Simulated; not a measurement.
`C[O][Al]([OH])[SH]` + `C[SiH](O)Cl` → `C[O][Al]([CH3])[OH]` + `O[SiH](S)Cl`  (redistribution)

Computed with an electronic-structure code on PBE0-D4/def2-TZVP structures; ΔE is electronic, products minus reactants. CCSD(T)/CBS is the MP2 limit (def2-TZVPP, def2-QZVPP) plus CCSD(T) − MP2 in def2-TZVPP, frozen cores. Functionals use def2-TZVPP. B3LYP here is the variant with VWN-RPA as its local correlation; programs differ in this. Each species was taken in one conformer, which may not be the lowest.

CCSD(T)/CBS gives +49.7 kJ/mol.

Another level gave +47.3 kJ/mol. Which?
A. BHLYP/def2-TZVPP
B. BLYP-D4/def2-TZVPP
C. B3LYP/def2-TZVPP
D. HF/def2-TZVPP

C. B3LYP 47.3, BLYP-D4 43.2, HF/def2-TZVPP 59.9, BHLYP 52.2 kJ/mol.

Largest T1 diagnostic among the species: 0.012.

In def2-TZVPP, CCSD(T) changes the Hartree–Fock value by −9.0 kJ/mol (the triples alone add −1.6 kJ/mol) and MP2 changes it by −9.5 kJ/mol. From PBE to PBE0 (25 % exact exchange), in def2-TZVPP and without D4, ΔE moves by +4.5 kJ/mol.

CCSD(T)/CBS has its own doubt, a few kJ/mol and more with outer-core shells, so smaller differences from it don't rank the levels.

Wall-clock times of runs on species here (7 to 12 atoms): BLYP-D4/def2-TZVPP single point (4 runs), 1.8 to 2.9 s each; PBE0-D4/def2-TZVP vibrational analysis (4 runs), 1.8 to 2.5 min each. They ran on 2 to 4 threads of Arm Neoverse V1 or Arm Neoverse V2 (where recorded). Some hosts were shared, so the times are rough. The program was a development build.
